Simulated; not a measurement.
Stepwise reaction of `B[CH2][SnH]([Cl])[Cl]` with hydrogen, as a gas-phase model of exchange steps in deposition or etching. ΔE in kJ/mol.

Calculated with an electronic-structure code (gas phase, PBE0-D4/def2-TZVP geometries, no zero-point term in ΔE). CCSD(T)/CBS adds triple-zeta CCSD(T) − MP2 to the extrapolated MP2 energy (def2 sets, frozen cores). This one scheme is used for every species. Functionals use def2-TZVPP. B3LYP here is the variant with VWN-RPA as its local correlation; programs differ in this. def2 core potentials past Kr. For Sn outer-core shells are correlated without core-valence functions, which leaves a few kJ/mol of doubt a bond. Each species was taken in one conformer, which may not be the lowest.

| step | reaction | PBE-D4 | B3LYP-D4 | ωB97M-V | CCSD(T)/CBS |
| --- | --- | --- | --- | --- | --- |
| 2 | `B[CH2][SnH2][Cl]` + H₂ → `B[CH2][SnH3]` + HCl | 72.9 | 76.5 | 73.0 | 77.8 |

Problem. Give the row of step 1, `B[CH2][SnH]([Cl])[Cl]` + H₂ → `B[CH2][SnH2][Cl]` + HCl. (Estimate.)

Solution. The program gave:
```csv
step,reaction,PBE-D4,B3LYP-D4,ωB97M-V,CCSD(T)/CBS
1,`B[CH2][SnH]([Cl])[Cl]` + H₂ → `B[CH2][SnH2][Cl]` + HCl,72.3,75.6,71.7,76.4
```

Problem. By hand: ΔE of the 2 steps together at CCSD(T)/CBS.

Solution. (76.4) + (77.8) = 154.2 kJ/mol, or 77.1 kJ/mol a step.

In ΔE the steps differ by no more than 1.4 kJ/mol. All are uphill at CCSD(T)/CBS. PBE-D4 differs from CCSD(T)/CBS by -4.9 to -4.1 kJ/mol a step. Isolated molecules leave out the surface, adducts and barriers. Largest T1 diagnostic: 0.012.

Wall-clock times of runs on species here (2 to 10 atoms): PBE-D4/def2-TZVPP single point (5 runs), 0.1 to 3.4 s each; B3LYP-D4/def2-TZVPP single point (5 runs), 0.1 to 7.5 s each; PBE0-D4/def2-TZVP relaxation (5 runs), 0.15 to 99 s each; CCSD(T)/def2-TZVPP single point (5 runs), 0.1 s to 6.1 min each. They ran on 2 to 4 threads of Arm Neoverse V1 (where recorded). Some hosts were shared, and the program was a development build.
